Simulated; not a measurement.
Two isomers of C2H5NSe: A = `C=NC[SeH]`, B = `CC(=N)[SeH]`.

Gas-phase electronic energies from the program, PBE0-D4/def2-TZVP geometries. CCSD(T)/CBS adds triple-zeta CCSD(T) − MP2 to the extrapolated MP2 energy (def2 sets, frozen cores). DFT in def2-TZVPP. B3LYP here is the variant with VWN-RPA as its local correlation; programs differ in this. For Se outer-core shells are correlated without core-valence functions, which leaves a few kJ/mol of doubt a bond. Scalar relativity is left out up to krypton. Each species was taken in one conformer, which may not be the lowest.

A:

Z-matrix (Å, degrees):
```
C
N 1 1.431
Se 1 1.957 2 111.5
H 1 1.091 2 109.5 3 113.9
H 1 1.097 2 114.1 3 -123.3
C 2 1.260 1 117.1 3 115.6
H 3 1.469 1 94.3 2 -69.4
H 6 1.099 2 123.3 1 0.2
H 6 1.089 2 119.2 1 -179.8
```

B:

Z-matrix (Å, degrees):
```
C
C 1 1.493
H 1 1.092 2 110.5
H 1 1.092 2 110.6 3 -119.1
H 1 1.090 2 108.9 3 120.4
N 2 1.258 1 121.6 3 -120.4
Se 2 1.939 1 116.1 3 59.5
H 6 1.018 2 113.9 1 -180.0
H 7 1.467 2 96.2 1 0.3
```

**Question.** Which isomer does CCSD(T)/CBS put lower? Give the gap. (Estimate.)

**Answer.** Computed: B, by 15.2 kcal/mol.

**Question.** Give E(B) − E(A) in kcal/mol with BLYP-D4, PBE-D4, B3LYP, B2PLYP, MP2/def2-TZVPP, PBE0-D4, ωB97M-V. (Estimate.)

**Answer.** The program gave: BLYP-D4 -15.9, PBE-D4 -16.9, B3LYP -15.1, B2PLYP -15.4, MP2/def2-TZVPP -15.8, PBE0-D4 -16.2, ωB97M-V -15.3. None reverses the order clearly.

**Question.** Does the order hold for the free energy at 298.15 K (harmonic terms from PBE0-D4)? (Estimate.)

**Answer.** Computed: Yes: G(B) − G(A) = -15.1 kcal/mol, for one conformer each.

Largest T1 diagnostic: 0.012.

Leaving LDA and LC-ωPBE aside and taking each functional with its dispersion term where it has one, the values, not all of them listed here, spread over 3.0 kcal/mol, from r2SCAN-D4 to BHLYP-D4. LDA lies −1.0 kcal/mol from PBE without D4. From BLYP to BHLYP (50 % exact exchange), in def2-TZVPP and without D4, E(B) − E(A) moves by +1.0 kcal/mol.

Wall-clock times of runs on species here (9 atoms): BLYP-D4/def2-TZVPP single point (2 runs), 1.2 to 1.4 s each; LC-wPBE/def2-TZVPP single point (2 runs), 1.8 to 1.9 s each; PBE0-D4/def2-TZVPP single point (2 runs), 1.9 to 2.2 s each; B97M-V/def2-TZVPP single point (2 runs), 4.1 to 7 s each; PBE0-D4/def2-TZVP relaxation (2 runs), 16 to 18 s each; CCSD(T)/def2-TZVPP single point (2 runs), 80 to 86 s each. They ran on 4 threads of Arm Neoverse V2 (where recorded). Some hosts were shared, and the program was a development build.
